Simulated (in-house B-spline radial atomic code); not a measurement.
Response and correlation along the 68-electron series, closed shell [Xe] 4f14; the second-order energy is extrapolated in partial waves. Computed with a B-spline radial code for spherical atoms: relativistic RPA and second-order many-body perturbation theory on Dirac-Hartree-Fock.

```tsv
ion	Z	dipole polarisability (bohr³)	quadrupole polarisability (bohr⁵)	ratio of RPA to uncoupled dipole	second order correlation energy (Eh)	C6 of two such ions (Eh bohr⁶)
Re7+	75	1.6972	1.9409	0.82215	-4.9622	5.8275
Os8+	76	1.4309	1.4881	0.82498	-4.9459	4.5129
Ir9+	77	?	?	?	?	?
Pt10+	78	1.0547	0.92171	0.82997	-4.9267	2.8448
Au11+	79	0.91838	0.74062	0.83218	-4.922	2.3046
Hg12+	80	0.8058	0.60188	0.83424	-4.9197	1.8877
Tl13+	81	0.7117	0.494	0.83618	-4.9192	1.5613
Pb14+	82	?	?	?	?	?
Bi15+	83	0.56456	0.3413	0.8398	-4.9227	1.095
Po16+	84	0.50644	0.28679	0.84151	-4.9263	0.92696
At17+	85	0.45619	0.24252	0.84317	-4.9307	0.7896
Rn18+	86	?	?	?	?	?
Fr19+	87	0.37421	0.17635	0.84638	-4.9417	0.58248
Ra20+	88	0.34056	0.1515	0.84795	-4.9482	0.50398
```

Task: Fill in the row of Ir9+.

Result: dipole polarisability (bohr³): 1.222; quadrupole polarisability (bohr⁵): 1.1622; ratio of RPA to uncoupled dipole: 0.82758; second order correlation energy (Eh): -4.9344; C6 of two such ions (Eh bohr⁶): 3.5566.

Task: Fill in the row of Pb14+.

Result: dipole polarisability (bohr³): 0.63225; quadrupole polarisability (bohr⁵): 0.40901; ratio of RPA to uncoupled dipole: 0.83803; second order correlation energy (Eh): -4.9203; C6 of two such ions (Eh bohr⁶): 1.3026.

Task: Fill in the row of Rn18+.

Result: dipole polarisability (bohr³): 0.41246; quadrupole polarisability (bohr⁵): 0.20626; ratio of RPA to uncoupled dipole: 0.84479; second order correlation energy (Eh): -4.9358; C6 of two such ions (Eh bohr⁶): 0.67642.

Task: How fast does the dipole polarisability fall along the series?

Result: From 1.697 to 0.3406 bohr³; a fit of its logarithm against log Z from Z = 75 to 88 has slope -9.93.

Cost: 14 timed runs behind this needed 12 to 24 s of wall time each (median 19 s), on one thread (processor not recorded).
